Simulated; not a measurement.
## What each rung costs, and what it gives

Saddle point of CH₅ClInN, closed shell (CH₅ClInN ([CH3][In]([NH2])[Cl]) → CH₂ClIn ([CH2][In][Cl]) + NH₃ (still joined by a long In–N bond); bonds formed: N2–H4; bonds broken: C3–H4; bonds weakened to dative contacts: In1–N2), PBE0-D4/def2-TZVP structure:

```csv
atom,x (Å),y (Å),z (Å)
In1,-0.9236,0.3352,0.7746
N2,1.2848,0.0948,0.3277
C3,-0.8066,-0.4519,-1.1884
H4,0.6148,-0.2871,-0.6760
Cl5,-1.2589,1.1951,2.9040
H6,1.8845,0.9001,0.1832
H7,1.8420,-0.6165,0.7888
H8,-1.2957,0.2385,-1.8858
H9,-1.3415,-1.4081,-1.2282
```

Barriers are electronic and count from the start structure reached by relaxing down the imaginary mode.

Program: an electronic-structure code. Basis: as named in each row. Cores are frozen in the correlated methods. Filled d shells of the heavier atoms are correlated. Core potentials replace the inner electrons of the atoms past krypton. The def2 sets are not built for correlating such inner shells, so the correlated values are less sure here. B3LYP uses VWN-RPA correlation. Extrapolation: Hartree–Fock as exp(−7.88 √X), correlation as X^−2.97.

Times are rough, for one single point on 4 threads of a shared host (Arm Neoverse V2).

The estimate by CCSD(T) at an estimated basis limit (MP2 extrapolated from triple and quadruple zeta, plus CCSD(T) − MP2 in triple zeta) is 2.617 eV.

| method | basis | time (s) | barrier (eV) | method less estimate |
| --- | --- | --- | --- | --- |
| SPW92 | def2-SVP | under 1 | 2.018 | -0.598 |
| PBE-D4 | def2-SVP | under 1 | 2.123 | -0.494 |
| PBE0-D4 | def2-SVP | 1 | 2.389 | -0.228 |
| SPW92 | def2-TZVPP | 1 | 2.121 | -0.496 |
| PBE-D4 | def2-TZVPP | 2 | 2.225 | -0.392 |
| BLYP-D4 | def2-TZVPP | 2 | 2.273 | -0.344 |
| B3LYP-D4 | def2-TZVPP | 2 | 2.479 | -0.138 |
| BHLYP-D4 | def2-TZVPP | 2 | 2.770 | 0.153 |
| PBE0-D4 | def2-TZVPP | 3 | 2.478 | -0.139 |
| CAM-B3LYP-D4 | def2-TZVPP | 3 | 2.667 | 0.050 |
| r2SCAN-D4 | def2-TZVPP | 4 | 2.410 | -0.207 |
| CCSD(T) | def2-SVP | 4 | 2.642 | 0.025 |
| r2SCAN0-D4 | def2-TZVPP | 4 | 2.582 | -0.035 |
| wB97M-V | def2-SVP | 5 | 2.563 | -0.053 |
| B2PLYP | def2-TZVPP | 5 | 2.556 | -0.060 |
| PBE-QIDH | def2-TZVPP | 5 | 2.649 | 0.032 |
| RPA on PBE | def2-TZVPP | 6 | 2.530 | -0.087 |
| wB97X-V | def2-TZVPP | 6 | 2.750 | 0.133 |
| B97M-V | def2-TZVPP | 8 | 2.489 | -0.128 |
| wB97M-V | def2-TZVPP | 8 | 2.663 | 0.046 |
| MP2 | def2-QZVPP | 15 | 2.580 | -0.037 |
| CCSD(T) | def2-TZVPP | 120 | 2.618 | 0.001 |

All methods are single points on the PBE0-D4 structures.

The T1 diagnostic stays at or below 0.016. The restricted Hartree–Fock reference is unstable towards an unrestricted one at one or more of these structures. A large double-excitation amplitude points to some diradical character; no triplet was computed.

Labels in which every atom is bracketed show which atoms are joined, not bond orders.
